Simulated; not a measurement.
Species: neutral tennessine. Configuration: [Rn] 5f14 6d9.5 7s2 7p5.5 (fractional occupations, a model configuration).

Method: Dirac Kohn-Sham, PBE, spin-unpolarised, spherical densities, finite nucleus; open shells fill j = l - 1/2 first; Fermi nuclear charge, rms radius 6.13 fm (estimated from 0.836 A^(1/3) + 0.57 fm); computed with a radial shooting solver on a logarithmic mesh with Libxc functionals.

Energy parts (hartree):
part                        energy
total                  -53526.3047
kinetic                 80796.8690
electron-nucleus      -152261.7884
Hartree                 18709.5703
exchange-correlation     -770.9556

Orbitals (lengths in bohr, moments of r in powers of bohr):
orbital  occ.  eigenvalue (hartree)       <r>
1s1/2       2             -7945.294  0.008990
2s1/2       2             -1651.602   0.03680
2p1/2       2             -1618.236   0.02801
2p3/2       4             -1102.777   0.04237
3s1/2       2             -447.5793   0.09839
3p1/2       2             -429.4422   0.09029
3p3/2       4             -303.8227    0.1159
3d3/2       4             -273.6527   0.09851
3d5/2       6             -253.5234    0.1053
4s1/2       2             -131.1264    0.2113
4p1/2       2             -121.8152    0.2060
4p3/2       4             -85.48718    0.2522
4d3/2       4             -70.65380    0.2430
4d5/2       6             -65.10293    0.2548
4f5/2       6             -45.71096    0.2337
4f7/2       8             -44.05412    0.2392
5s1/2       2             -35.88740    0.4150
5p1/2       2             -31.56011    0.4191
5p3/2       4             -20.81900    0.5071
5d3/2       4             -14.42601    0.5307
5d5/2       6             -12.95949    0.5555
5f5/2       6              -5.30510    0.6198
5f7/2       8              -4.96887    0.6342
6s1/2       2              -7.52576    0.8246
6p1/2       2              -5.84616    0.8667
6p3/2       4              -3.32802     1.079
6d3/2       4              -1.30138     1.301
6d5/2     5.5              -1.06858     1.386
7s1/2       2              -0.90809     1.870
7p1/2       2              -0.48087     2.179
7p3/2     3.5              -0.18458     3.091

The highest occupied level is 7p3/2 at -5.023 eV. The density falls to 0.001 e/bohr^3 at r = 4.89 bohr. Summed over all electrons, <r^2> = 99.07 bohr^2, which gives a Langevin (diamagnetic) susceptibility term of -78.5 x 10^-6 cm^3/mol.

Timing: the run behind this took 0.28 s of wall time on one thread of Arm Neoverse N1. The host was shared with other jobs, which can slow a run.
